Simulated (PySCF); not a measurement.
Magnetic shielding above rings: a mixed set.

Definitions: NICS(0) = −σiso at the ring centroid; NICS(1) = −σiso and NICS(1)zz = −σzz at ±1 Å along the ring normal z. Level: GIAO PBE0/pcSseg-1 (PySCF, non-relativistic, gas phase) on the PBE0-D3(BJ)/def2-SVP geometries, one conformer each. Spin–orbit coupling is left out although an atom past zinc is present. Atom numbers follow the mapped SMILES.

Question: Order these rings by mean NICS(1)zz, lowest (most negative) first (ppm).
A. ring C3–C4–C5–O6–C7 in `[OH:1][CH2:2][c:3]1[cH:4][cH:5][o:6][cH:7]1`
B. ring C4–C5–S6–B7–S8 in `[CH3:1][CH2:2][CH2:3][C@H:4]1[CH2:5][S:6][BH:7][S:8]1`
C. ring C2–C3–O4–C5–C6–O7 in `[F:1][C@H:2]1[CH2:3][O:4][CH2:5][CH2:6][O:7]1`
D. ring C5–C6–C7–C8–C10–C11 in `[CH3:1][CH2:2][N:3]([CH3:4])[c:5]1[cH:6][cH:7][c:8]([CH3:9])[cH:10][cH:11]1`
E. ring P4–C7–C8 in `[CH3:1][N:2]([CH3:3])[P:4]1(=[N:5][SiH3:6])[CH:7]=[CH:8]1`
F. ring C1–C2–N3–Se4–C5 in `[cH:1]1[cH:2][n:3][se:4][cH:5]1`

Answer: F (-28.2), A (-26.7), D (-24.8), E (-9.6), B (-4.7), C (3.7).

| SMILES | ring | NICS(0) | NICS(1) | NICS(1)zz | HOMA | rms pucker (Å) | ring atoms with four or more neighbours |
| --- | --- | --- | --- | --- | --- | --- | --- |
| c1cn[se]c1 | 5-membered ring with N and Se; formal bonds all aromatic | -13.0 | -11.7 | -28.2 | – | 0.00 | 0 |
| OCc1ccoc1 | 5-membered ring with O; formal bonds all aromatic | -12.2 | -10.5 | -26.7 | 0.39 | 0.00 | 0 |
| CCN(C)c1ccc(C)cc1 | 6-membered carbocycle; formal bonds all aromatic | -8.6 | -10.4 | -24.8 | 0.94 | 0.00 | 0 |
| CN(C)P1(=N[SiH3])C=C1 | 3-membered ring with P; formal bonds 1 double, 2 single | -11.8 | -6.9 | -9.6 | – | 0.00 | 1 |
| CCC[C@H]1CSBS1 | 5-membered ring with B and 2 S; formal bonds all single | -7.3 | -5.0 | -4.7 | – | 0.18 | 2 |
| F[C@H]1COCCO1 | 6-membered ring with 2 O; formal bonds all single | -0.7 | -0.6 | 3.7 | – | 0.21 | 4 |

NICS(0) gives another order. The isotropic NICS(1) gives the same order. HOMA uses Krygowski's 1993 parameters; it is left out where a ring has a four-coordinate atom, a triple bond, no multiple bond or a kind of bond without parameters. NICS(1) and NICS(1)zz are means over the two faces.

Cost: 5 timed runs behind this (PBE0/pcSseg-1 NMR shielding; inputs of 8 to 26 atoms) took 14 to 85 s of wall time each (median 32 s), on 1 to 2 threads of various AMD EPYC and Arm Neoverse processors (where recorded). Some hosts were shared with other jobs, which can slow a run.
